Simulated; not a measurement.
Species: K2+. Configuration: [Ne] 3s2 3p5 (the NIST ground configuration).

Calculated with a radial shooting solver on a logarithmic mesh with Libxc functionals: Dirac Kohn-Sham, PBE, spin-unpolarised, spherical densities, point nucleus; open shells fill j = l - 1/2 first.

Energy parts (eV):
total: -16347.555
kinetic: 16462.387
electron-nucleus: -38553.959
Hartree: 6634.921
exchange-correlation: -890.904

Orbitals (lengths in bohr, moments of r in powers of bohr; r(max) is where P^2 peaks):
orbital  occ.  eigenvalue (eV)   r(max)     <r^2>
1s1/2       2        -3545.705  0.05301  0.008836
2s1/2       2        -376.6670   0.3181    0.1779
2p1/2       2        -305.3824   0.2612    0.1508
2p3/2       4        -302.4858   0.2632    0.1528
3s1/2       2         -56.3047    1.065     1.753
3p1/2       2         -39.3964    1.127     2.137
3p3/2       3         -39.0988    1.133     2.159

The highest occupied level is 3p3/2 at -39.099 eV. The density falls to 0.001 e/bohr^3 at r = 3.09 bohr. Summed over all electrons, <r^2> = 15.54 bohr^2, which gives a Langevin (diamagnetic) susceptibility term of -12.3 x 10^-6 cm^3/mol. For comparison, the ionisation energy in NIST's Atomic Spectra Database is 45.803 eV (semi-empirical). In exact Kohn-Sham theory the highest level is minus the ionisation energy, but local and semilocal functionals leave it too shallow, through self-interaction and a potential that decays too fast; potentials with the right tail come closer.

Beside tabulated values, note that spin-unpolarised runs miss the spin-polarisation part of the exchange energy of open shells.

Timing: the run behind this took 0.08 s (wall time) on one thread (processor not recorded).
